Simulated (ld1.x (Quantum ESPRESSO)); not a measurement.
platinum (Pt): PAW pseudisation with PBE, fully relativistic reference atom.

The input file (ld1.x (Quantum ESPRESSO) 7.5):

```
&input
   title='Pt', zed=78., rel=2, dft='PBE', iswitch=3,
   config='[Xe] 4f14 5d7 6s0 6p0', rel_dist='average',
   nld=5, rlderiv=1.70, eminld=-12.0, emaxld=5.0, deld=0.04
 /
 &inputp
   pseudotype=3, lpaw=.true., tm=.true., lloc=-1, rcloc=1.20,
   nlcc=.true., rcore=1.00,
   which_augfun='BESSEL', rmatch_augfun=0.95,
   file_pseudopw='Pt.UPF', file_wfcaegen='ae.wfc', file_wfcncgen='nc.wfc', file_beta='beta', file_chi='chi', file_wfcusgen='us.wfc'
 /
6
5S  1  0   2.00   0.00  1.25  1.55  0.0
6S  2  0   0.00   0.00  1.25  1.55  0.0
5P  2  1   6.00   0.00  1.40  1.55  0.0
6P  3  1   0.00   0.00  1.40  1.55  0.0
5D  3  2   7.00   0.00  1.25  1.50  0.0
5D  3  2   0.00  -1.40  1.25  1.50  0.0
 &test
   configts(1)='5s2 5p6 5d7 6s0 6p0'
 /
```

Command:

```bash
ld1.x < Pt.in > Pt.out
```

Resulting log (shortened: banner, matrices, multipoles, cross overlaps and the repeated all-electron block are left out):

```
[... start of the log left out ...]
     Speed at rcutus      0.648 a.u.,  v/c =  0.004725,  (v/c)^2 = -0.00002233

     Wfc 5P LC norm =  0.99959670 SC norm =  0.00040009 missing  0.00000321
     Speed at rcutus      0.351 a.u.,  v/c =  0.002561,  (v/c)^2 = -0.00000656

     Wfc 6P LC norm =  0.99992411 SC norm =  0.00007339 missing  0.00000250
     Speed at rcutus      0.732 a.u.,  v/c =  0.005344,  (v/c)^2 =  0.00002856

     Wfc 6P LC norm =  0.99993297 SC norm =  0.00005806 missing  0.00000897
     Speed at rcutus      0.457 a.u.,  v/c =  0.003337,  (v/c)^2 =  0.00001113

     Wfc 5D LC norm =  0.99976310 SC norm =  0.00023671 missing  0.00000019
     Speed at rcutus      1.640 a.u.,  v/c =  0.011965,  (v/c)^2 =  0.00014317

     Wfc 5D LC norm =  0.99977663 SC norm =  0.00020993 missing  0.00001344
     Speed at rcutus      1.674 a.u.,  v/c =  0.012214,  (v/c)^2 =  0.00014917
      Wfc-us  5S rcutus= 1.558  Estimated cut-off energy=    23.10 Ry
      Wfc-us  6S rcutus= 1.558  Estimated cut-off energy=    46.80 Ry
      Wfc-us  5P rcutus= 1.558  Estimated cut-off energy=    35.27 Ry
      Wfc-us  5P rcutus= 1.558  Estimated cut-off energy=    34.59 Ry
      Wfc-us  6P rcutus= 1.558  Estimated cut-off energy=    64.95 Ry
      Wfc-us  6P rcutus= 1.558  Estimated cut-off energy=    61.44 Ry
      Wfc-us  5D rcutus= 1.482  Estimated cut-off energy=    52.01 Ry
      Wfc-us  5D rcutus= 1.482  Estimated cut-off energy=    51.79 Ry
      Wfc-us  5D rcutus= 1.482  Estimated cut-off energy=    56.54 Ry
      Wfc-us  5D rcutus= 1.482  Estimated cut-off energy=    55.58 Ry

     Required augmentation: BESSEL   radius:    0.950000
     Suggested rho cutoff for augmentation: 108.46 Ry

 %%%%%%%%%%%%%%%%%%%%%%%%%%%%%%%%%%%%%%%%%%%%%%%%%%%%%%%%%%%%%%%%%%%%%%%%%%%%%%
     Error in routine new_paw_hamiltonian (1):
     negative rho
 %%%%%%%%%%%%%%%%%%%%%%%%%%%%%%%%%%%%%%%%%%%%%%%%%%%%%%%%%%%%%%%%%%%%%%%%%%%%%%

     stopping ...
```

The run stopped because the spherical valence density built from the smooth waves and the augmentation charge turned negative at some radius.

The run took about 1.3 s on one core of a shared server CPU.
